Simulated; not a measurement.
Species: Rn5+. Configuration: [Hg] 6p1. All-electron calculation, scalar-relativistic Kohn-Sham, r2SCAN, spin-polarised, spherical densities, finite nucleus; open shells are filled with parallel spins first (spin-orbit coupling, left out, can overturn this in heavy ions); meta-GGA in the generalised Kohn-Sham scheme; Fermi nuclear charge, rms radius 5.6915 fm. Program: a radial shooting solver on a logarithmic mesh with Libxc functionals.

Normalised radial functions P(r) = r R(r), r in bohr:

```
   r/bohr * 5p up, o 5p down, + 6s down (the largest magnitude, 1.2, reaches the edge; | marks zero, & curves that meet)
0.0005818                             &+
0.0007822                             &+
 0.001052                             &+
 0.001414                             &+
 0.001886                             & +
 0.002536                             & +
 0.003409                             |&+
 0.004583                             |& +
 0.006162                             | &+
 0.008285                             | &
  0.01114                             | +&
  0.01486                             |+   &
  0.01997                            +|     &
  0.02685                          +  |       &
   0.0361                         +   |       &
  0.04854                         +   |    &
  0.06526                            +&
  0.08774                      &      |  +
    0.117                  &          |     +
   0.1573                      &      |  +
   0.2115                         +   |     &
   0.2844                     +       |               &
   0.3824                           + |         &
   0.5141                   &         |        +
   0.6912  &                          |          +
   0.9219  &                         +|
    1.239             &               |
    1.666        +              &     |
     2.24               +            &|
    3.012                        +    &
     4.05                            +&
    5.445                             &
```

5p up: eigenvalue -187.16 eV, 3 radial nodes at r = 0.0652, 0.187, 0.450 bohr, <r> = 0.870 bohr, 90 % of the charge inside 1.24 bohr. 5p down: eigenvalue -187.06 eV, 3 radial nodes at r = 0.0652, 0.187, 0.450 bohr, <r> = 0.870 bohr, 90 % of the charge inside 1.24 bohr. 6s down: eigenvalue -72.816 eV, 5 radial nodes at r = 0.0173, 0.0702, 0.180, 0.402, 0.901 bohr, <r> = 1.70 bohr, 90 % of the charge inside 2.40 bohr.

The calculation behind this took 0.46 s of wall time on one thread (processor not recorded).
